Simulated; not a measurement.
Species: Er2+. Configuration: [Kr] 4d10 4f12 5s2 5p5 6s1 (not the ground configuration).

Method: Dirac Kohn-Sham, LDA (Slater exchange, Perdew-Wang correlation), spin-unpolarised, spherical densities, finite nucleus; open shells fill j = l - 1/2 first; Fermi nuclear charge, rms radius 5.2516 fm; computed with a radial shooting solver on a logarithmic mesh with Libxc functionals.

Energy parts (eV):
| part | energy |
|---|---|
| total | -356156.27 |
| kinetic | 392922.33 |
| electron-nucleus | -880110.60 |
| Hartree | 138387.57 |
| exchange-correlation | -7355.57 |

Orbitals (lengths in bohr, moments of r in powers of bohr; <r^-3> diverges for s and p1/2; r(max) is where P^2 peaks):
| orbital | occ. | eigenvalue (eV) | <1/r> | <r^-3> | r(max) |
|---|---|---|---|---|---|
| 1s1/2 | 2 | -57262.69 | 77.48 | - | 0.01287 |
| 2s1/2 | 2 | -9632.480 | 18.63 | - | 0.07347 |
| 2p1/2 | 2 | -9180.458 | 18.62 | - | 0.05513 |
| 2p3/2 | 4 | -8264.618 | 16.15 | 12180 | 0.06136 |
| 3s1/2 | 2 | -2172.589 | 6.818 | - | 0.2076 |
| 3p1/2 | 2 | -1973.451 | 6.738 | - | 0.1951 |
| 3p3/2 | 4 | -1781.159 | 6.106 | 2655 | 0.2081 |
| 3d3/2 | 4 | -1438.782 | 5.994 | 452.3 | 0.1641 |
| 3d5/2 | 6 | -1396.710 | 5.840 | 395.4 | 0.1678 |
| 4s1/2 | 2 | -443.6911 | 2.855 | - | 0.4745 |
| 4p1/2 | 2 | -364.0946 | 2.747 | - | 0.4765 |
| 4p3/2 | 4 | -320.6786 | 2.526 | 599.1 | 0.5044 |
| 4d3/2 | 4 | -189.3172 | 2.305 | 87.30 | 0.5070 |
| 4d5/2 | 6 | -181.4344 | 2.250 | 74.92 | 0.5161 |
| 5s1/2 | 2 | -71.6711 | 1.075 | - | 1.110 |
| 5p1/2 | 2 | -49.7823 | 0.9498 | - | 1.208 |
| 5p3/2 | 3 | -44.0998 | 0.8743 | 77.12 | 1.292 |
| 4f5/2 | 6 | -23.6204 | 1.676 | 11.02 | 0.5063 |
| 4f7/2 | 6 | -22.5206 | 1.649 | 10.51 | 0.5119 |
| 6s1/2 | 1 | -17.2025 | 0.4024 | - | 2.856 |

The highest occupied level is 6s1/2 at -17.203 eV. The electron density at the nucleus is 8.693e+05 e/bohr^3.

Run on one thread of a shared host, so times are rough (Arm Neoverse V2): 0.15 s of CPU time, 0.15 s wall, 16 iterations on 2299 mesh points.
